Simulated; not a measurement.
Tuning the range parameter of LC-ωPBE so that −HOMO meets the ionisation energy; basis def2-SVP. System: `S/C=C/c1ccc(/C=C/c2ccc(/C=C/c3ccc(S)cc3)cc2)cc1`. Total charge 0; singlet. Geometry: PBE-D4/def2-SVP. The ionised state is a doublet.

Geometry of the singlet:

Cartesian coordinates in Å:
```
S -7.6595 -7.0245 -4.2610
C -6.7007 -5.8730 -3.3365
C -5.4664 -5.4601 -3.7288
C -4.5873 -4.5440 -3.0086
C -4.8725 -4.0201 -1.7221
C -3.9972 -3.1369 -1.0938
C -2.7848 -2.7202 -1.7048
C -1.9141 -1.7860 -1.0034
C -0.7688 -1.2188 -1.4834
C 0.1109 -0.2886 -0.7900
C 1.2264 0.2527 -1.4772
C 2.0992 1.1474 -0.8590
C 1.9140 1.5532 0.4864
C 2.8610 2.4836 1.0857
C 2.8592 2.9511 2.3675
C 3.8120 3.8816 2.9623
C 4.8906 4.4638 2.2487
C 5.7793 5.3480 2.8598
C 5.6275 5.6923 4.2222
S 6.7130 6.8068 5.0704
C 4.5598 5.1246 4.9501
C 3.6765 4.2408 4.3268
C 0.7948 1.0109 1.1761
C -0.0768 0.1204 0.5591
C -2.4939 -3.2557 -2.9857
C -3.3681 -4.1398 -3.6137
H -8.7951 -6.9048 -3.5214
H -7.1550 -5.5174 -2.3985
H -5.0724 -5.8351 -4.6902
H -5.7949 -4.3152 -1.1993
H -4.2481 -2.7465 -0.0945
H -2.2477 -1.5203 0.0146
H -0.4527 -1.4660 -2.5115
H 1.4004 -0.0430 -2.5240
H 2.9558 1.5500 -1.4226
H 3.6584 2.8246 0.4031
H 2.0682 2.6035 3.0542
H 5.0394 4.2212 1.1860
H 6.6043 5.7795 2.2721
H 7.5229 7.0694 4.0081
H 4.4223 5.3789 6.0122
H 2.8497 3.8078 4.9118
H 0.6084 1.2978 2.2219
H -0.9260 -0.2770 1.1350
H -1.5596 -2.9782 -3.4961
H -3.1122 -4.5387 -4.6081
```

Single mean-field runs in def2-SVP are fitted with def2-universal-jkfit. At LC-ωPBE (ω = 0.30 bohr⁻¹)/def2-SVP the charge 1 doublet is spin-contaminated (final ⟨S²⟩ up to 0.88, 0.75 for a pure state).

| ω (1/bohr) | HOMO (eV) | LUMO (eV) | vertical IE (eV) | HOMO + IE (eV) |
| --- | --- | --- | --- | --- |
| 0.1 | -5.83 | -1.52 | 6.23 | 0.40 |
| 0.15 | -6.29 | -1.15 | 6.44 | 0.15 |
| 0.2 | -6.67 | -0.88 | 6.62 | -0.05 |

(1) Estimate the row for 0.3 bohr⁻¹.

(2) Where does the tuning condition hold?

Answers

(1) 
```json
{"ω (1/bohr)": "0.3", "HOMO (eV)": "-7.21", "LUMO (eV)": "-0.56", "vertical IE (eV)": "6.87", "HOMO + IE (eV)": "-0.33"}
```

(2) Near ω = 0.19 bohr⁻¹, by linear interpolation.

Cost: 8 timed runs behind this (inputs of 46 atoms) took 4.9 to 7.5 s of wall time each (median 6.5 s), on one NVIDIA H100 GPU, with 2 threads of AMD EPYC 7R13. Launch command: `dft run in.yaml --threads 2 --pin off --events-out ev --progress --plain --max-ram 22528MiB --backend cuda --devices 0, --max-vram 18GiB`. The hosts and some GPUs were shared, and the program was a development build.
